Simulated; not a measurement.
Input file for `N[Si]1(O)C[SiH2]1`:

```yaml
crystal:
  periodic: [false, false, false]
  atoms:
    - {symbol: N, position_ang: [-0.152572, 1.626633, 1.230349]}
    - {symbol: Si, position_ang: [0.485506, 0.328626, 0.347024]}
    - {symbol: O, position_ang: [2.123026, 0.370755, 0.460239]}
    - {symbol: C, position_ang: [-0.357826, 0.009858, -1.273194]}
    - {symbol: Si, position_ang: [-0.619827, -1.568711, -0.176505]}
    - {symbol: H, position_ang: [-0.989300, 2.093990, 0.926521]}
    - {symbol: H, position_ang: [0.033762, 1.761512, 2.209654]}
    - {symbol: H, position_ang: [2.549592, -0.486004, 0.516027]}
    - {symbol: H, position_ang: [-1.233769, 0.576727, -1.585688]}
    - {symbol: H, position_ang: [0.309698, -0.165456, -2.118093]}
    - {symbol: H, position_ang: [-2.028915, -1.786576, 0.243203]}
    - {symbol: H, position_ang: [-0.042275, -2.816454, -0.745439]}
basis:
  gaussian: {orbitals: def2-TZVPP}
correlation: {method: ccsd_t}
```

```sh
$ dft run in.yaml --threads 4 --pin off --events-out ev --progress --plain --max-ram 10444MiB
```

Output of the program, abridged:

```
Functional definition: HF
1602 factors; integrals over basis functions are off by at most 1.1e-3 eV
mean field evaluation 1: about -20382.1706 eV, gradient 5.2e1 eV
mean field evaluation 2: about -20382.4859 eV, gradient 5.2e1 eV
mean field evaluation 4: about -20388.2418 eV, gradient 4.3e0 eV
mean field evaluation 8: about -20388.3290 eV, gradient 2.9e-1 eV
mean field evaluation 16: about -20388.3294 eV, gradient 1.5e-6 eV
mean field -20388.32935266 eV, -749.2572840041 hartree, gradient 1.5e-6 eV, S^2 0.000000; 0 other end points of the search recorded, 0 dependent functions left out
13 core orbitals not correlated: weight in the atoms' cores, before any rotation towards them, 1.000 or more for the frozen orbitals, at most 0.000 for the correlated occupied ones
reference -20388.32935266 eV, -749.2572840041 hartree; 15, 15 occupied and 247, 247 virtual orbitals, 1602 factors
second order -23.55886999 eV of doubles, -0.00000000 eV of singles
cycle   1  -24.05023531 eV  change   -4.9e-1 eV  update   1.0e-1
cycle   2  -24.61932717 eV  change   -5.7e-1 eV  update   3.1e-2
cycle   3  -24.73922865 eV  change   -1.2e-1 eV  update   1.6e-2
cycle   4  -24.72790373 eV  change    1.1e-2 eV  update   3.9e-3
cycle   5  -24.72636163 eV  change    1.5e-3 eV  update   1.9e-3
cycle   6  -24.72690897 eV  change   -5.5e-4 eV  update   6.0e-4
cycle   7  -24.72658015 eV  change    3.3e-4 eV  update   2.5e-4
cycle   8  -24.72653117 eV  change    4.9e-5 eV  update   8.7e-5
cycle   9  -24.72656988 eV  change   -3.9e-5 eV  update   3.7e-5
cycle  10  -24.72656174 eV  change    8.1e-6 eV  update   1.5e-5
perturbative correction -1.00438445 eV, -0.0369104477 hartree
Total energy: -20414.06029884 eV, -750.2028788353 hartree
```

Hardware: 4 threads of an Intel Xeon Platinum 8259CL on a shared host. Wall time 2 min, peak host memory 7.2 GiB.

The correlation energy is -25.731 eV, 3.9 % of it from (T); the T1 diagnostic reads 0.0124.
